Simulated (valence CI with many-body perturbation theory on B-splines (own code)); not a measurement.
E1 transitions of Lv CIV

Computed by valence CI with perturbative core correlation (CI+MBPT): three valence electrons over a frozen Dirac-Fock core [Ne], radial functions for each j: 11 s, 11 p, 9 d, 7 f, 5 g, 2 h, 1 i, with the one-electron correlation potential Σ1 (screened to all orders), the two-electron term Σ2, the three-electron term Σ3, Breit, model QED; selected single and double excitations, second order for the rest (own B-spline code, finite nucleus).

The last digits are not significant, and no measured levels were compared; by estimate large intervals hold to a few tenths of a per cent, small ones and those within an open d or f shell to about a per cent. The start configuration was taken from a lighter ion of the sequence.

Lines 151 to 200 of 264 in falling wavelength, among levels below 9517.8 eV, chosen from the strongest by gf and those to the six lowest levels. Wavelengths and rates use the calculated energies. Electric multipoles are in the length gauge, E1 and E2 with the static RPA response of the core. Weak lines are less certain than strong ones. Lines between different terms over intervals too small for the method are left out, as are lines whose strength nearly cancels. The highest levels of a list are the least certain.

Levels are named by their leading jj configuration (3d3/2^4 stands for four electrons in 3d with j = 3/2), which in mixed levels can hold well under half, so a name can repeat and another be missing. Letters in brackets count levels of one name in rising energy.

| λ vac (Å) | Upper | Lower | A (s⁻¹) | log gf | Branch % |
| --- | --- | --- | --- | --- | --- |
| 3.032 | (3s 3p3/2^2) J=3/2 | (3s^2 3p3/2) J=3/2 | 4.57e+14 | 0.40 | 99.7 |
| 3.032 | (3s 3d3/2^2) J=3/2 | (3s 3p1/2 3d3/2) J=1/2 | 2.57e+14 | 0.15 | 50.0 |
| 3.028 | (3s 3d3/2^2) J=5/2 | (3s 3p1/2 3d3/2) J=3/2 [b] | 4.13e+14 | 0.53 | 67.5 |
| 3.026 | (3p1/2 3p3/2 3d5/2) J=5/2 [b] | (3s 3p1/2 3d5/2) J=5/2 [a] | 8.00e+13 | -0.18 | 43.5 |
| 3.026 | (3s 3d3/2 3d5/2) J=5/2 [a] | (3s 3p1/2 3d5/2) J=7/2 | 2.84e+13 | -0.63 | 14.0 |
| 3.023 | (3p1/2 3p3/2^2) J=3/2 | (3s 3p1/2 3p3/2) J=3/2 [a] | 9.46e+13 | -0.29 | 32.8 |
| 3.023 | (3s 3p3/2 3d3/2) J=3/2 [a] | (3s 3p1/2 3p3/2) J=5/2 | 1.38e+13 | -1.12 | 4.4 |
| 3.021 | (3p1/2 3p3/2 3d3/2) J=5/2 [b] | (3s 3p1/2 3d3/2) J=5/2 | 7.70e+13 | -0.20 | 25.0 |
| 3.019 | (3p1/2 3p3/2 3d3/2) J=3/2 [b] | (3p1/2^2 3p3/2) J=3/2 | 1.22e+14 | -0.18 | 35.0 |
| 3.019 | (3s 3d3/2 3d5/2) J=7/2 [a] | (3s 3p1/2 3d5/2) J=7/2 | 1.69e+14 | 0.27 | 66.3 |
| 3.017 | (3p1/2 3p3/2 3d3/2) J=5/2 [b] | (3p1/2^2 3p3/2) J=3/2 | 9.55e+13 | -0.11 | 30.9 |
| 3.015 | (3s 3p3/2 3d3/2) J=7/2 | (3s 3p1/2 3p3/2) J=5/2 | 1.78e+14 | 0.29 | 99.6 |
| 3.013 | (3s 3p3/2 3d3/2) J=3/2 [b] | (3s 3p1/2 3p3/2) J=1/2 | 1.65e+14 | -0.05 | 31.5 |
| 3.012 | (3s 3p3/2 3d3/2) J=5/2 [a] | (3s 3p1/2 3p3/2) J=5/2 | 2.28e+14 | 0.27 | 63.5 |
| 3.011 | (3p1/2 3p3/2 3d3/2) J=1/2 [b] | (3p1/2^2 3p3/2) J=3/2 | 1.54e+14 | -0.38 | 60.9 |
| 3.008 | (3s 3p1/2 3d3/2) J=1/2 | (3s 3p1/2^2) J=1/2 | 2.43e+14 | -0.18 | 100.0 |
| 3.008 | (3s 3d3/2 3d5/2) J=5/2 [b] | (3s 3p1/2 3d5/2) J=3/2 | 1.20e+14 | -0.01 | 34.5 |
| 3.007 | (3p1/2 3p3/2 3d5/2) J=3/2 [b] | (3s 3p1/2 3d5/2) J=5/2 [a] | 3.28e+13 | -0.75 | 20.9 |
| 3.006 | (3p1/2 3d3/2^2) J=1/2 | (3p1/2^2 3d3/2) J=3/2 | 1.85e+14 | -0.30 | 99.7 |
| 3.005 | (3s 3d3/2 3d5/2) J=5/2 [b] | (3s 3p1/2 3d5/2) J=5/2 [b] | 1.76e+14 | 0.15 | 50.6 |
| 3.005 | (3s 3d3/2 3d5/2) J=7/2 [b] | (3s 3p1/2 3d5/2) J=5/2 [b] | 2.49e+14 | 0.43 | 85.0 |
| 3.004 | (3s 3d3/2 3d5/2) J=5/2 [a] | (3s 3p1/2 3d5/2) J=5/2 [a] | 1.56e+14 | 0.10 | 76.8 |
| 3.004 | (3s 3d3/2^2) J=1/2 | (3s 3p1/2 3d3/2) J=3/2 [b] | 3.13e+14 | -0.07 | 53.5 |
| 3.003 | (3s 3p3/2 3d3/2) J=1/2 [a] | (3s 3p1/2 3p3/2) J=3/2 [a] | 1.23e+14 | -0.48 | 51.5 |
| 3.002 | (3p1/2 3d3/2^2) J=3/2 | (3p1/2^2 3d3/2) J=3/2 | 3.65e+14 | 0.29 | 99.7 |
| 3.000 | (3s 3d3/2 3d5/2) J=9/2 | (3s 3p1/2 3d5/2) J=7/2 | 3.13e+14 | 0.63 | 98.8 |
| 2.999 | (3s 3p3/2 3d3/2) J=3/2 [a] | (3s 3p1/2 3p3/2) J=3/2 [a] | 2.78e+14 | 0.18 | 89.8 |
| 2.997 | (3s 3d3/2 3d5/2) J=7/2 [a] | (3s 3p1/2 3d5/2) J=5/2 [a] | 7.48e+13 | -0.09 | 29.4 |
| 2.996 | (3s 3d3/2 3d5/2) J=3/2 [b] | (3s 3p1/2 3d5/2) J=3/2 | 2.25e+14 | 0.08 | 64.3 |
| 2.996 | (3s 3p3/2 3d3/2) J=1/2 [b] | (3s 3p1/2 3p3/2) J=3/2 [a] | 6.00e+13 | -0.79 | 28.8 |
| 2.995 | (3s 3d3/2 3d5/2) J=3/2 [a] | (3s 3p1/2 3d5/2) J=5/2 [a] | 1.80e+14 | -0.02 | 91.7 |
| 2.995 | (3s 3p3/2 3d3/2) J=3/2 [b] | (3s 3p1/2 3p3/2) J=3/2 [b] | 2.39e+14 | 0.11 | 45.8 |
| 2.994 | (3p1/2 3p3/2 3d3/2) J=3/2 [b] | (3s 3p1/2 3d3/2) J=3/2 [a] | 2.04e+14 | 0.04 | 58.4 |
| 2.993 | (3s 3d3/2 3d5/2) J=3/2 [b] | (3s 3p1/2 3d5/2) J=5/2 [b] | 1.14e+14 | -0.21 | 32.7 |
| 2.991 | (3s 3p1/2 3d3/2) J=3/2 [b] | (3s 3p1/2^2) J=1/2 | 4.34e+14 | 0.37 | 100.0 |
| 2.990 | (3s 3d3/2 3d5/2) J=5/2 [b] | (3s 3p1/2 3d5/2) J=7/2 | 1.99e+13 | -0.80 | 5.7 |
| 2.990 | (3s 3d3/2 3d5/2) J=7/2 [b] | (3s 3p1/2 3d5/2) J=7/2 | 3.69e+13 | -0.40 | 12.6 |
| 2.990 | (3s^2 3d3/2) J=3/2 | (3s^2 3p1/2) J=1/2 | 4.28e+14 | 0.36 | 100.0 |
| 2.989 | (3s 3p3/2 3d3/2) J=1/2 [c] | (3s 3p1/2 3p3/2) J=1/2 | 2.85e+14 | -0.12 | 42.7 |
| 2.988 | (3s 3p3/2 3d3/2) J=5/2 [a] | (3s 3p1/2 3p3/2) J=3/2 [a] | 5.45e+13 | -0.36 | 15.2 |
| 2.987 | (3p1/2 3p3/2 3d3/2) J=1/2 [b] | (3s 3p1/2 3d3/2) J=3/2 [a] | 2.65e+13 | -1.15 | 10.5 |
| 2.986 | (3s 3d3/2^2) J=1/2 | (3s 3p1/2 3d3/2) J=1/2 | 2.70e+14 | -0.14 | 46.1 |
| 2.986 | (3s 3d3/2^2) J=3/2 | (3p1/2^2 3p3/2) J=3/2 | 1.92e+14 | 0.01 | 37.2 |
| 2.986 | (3s 3d3/2 3d5/2) J=1/2 | (3s 3p1/2 3d5/2) J=3/2 | 3.62e+14 | -0.01 | 98.2 |
| 2.983 | (3s 3p3/2 3d3/2) J=5/2 [b] | (3s 3p1/2 3p3/2) J=3/2 [b] | 6.46e+13 | -0.29 | 10.3 |
| 2.974 | (3s 3p3/2 3d3/2) J=3/2 [b] | (3s 3p1/2 3p3/2) J=5/2 | 2.27e+10 | -3.92 | 0.0 |
| 2.971 | (3s 3p3/2 3d3/2) J=1/2 [c] | (3s 3p1/2 3p3/2) J=3/2 [b] | 5.84e+12 | -1.81 | 0.9 |
| 2.970 | (3s 3d3/2^2) J=5/2 | (3s 3p1/2 3d3/2) J=5/2 | 1.79e+14 | 0.15 | 29.3 |
| 2.969 | (3s 3d3/2 3d5/2) J=5/2 [b] | (3s 3p1/2 3d5/2) J=5/2 [a] | 2.65e+13 | -0.68 | 7.6 |
| 2.966 | (3s 3d3/2^2) J=5/2 | (3p1/2^2 3p3/2) J=3/2 | 1.06e+13 | -1.08 | 1.7 |

Time and hardware: the calculation behind this took 1.8 min of wall time on one thread of Intel Xeon at 2.6 GHz (Ice Lake). The host was shared with other jobs, which can slow a run.
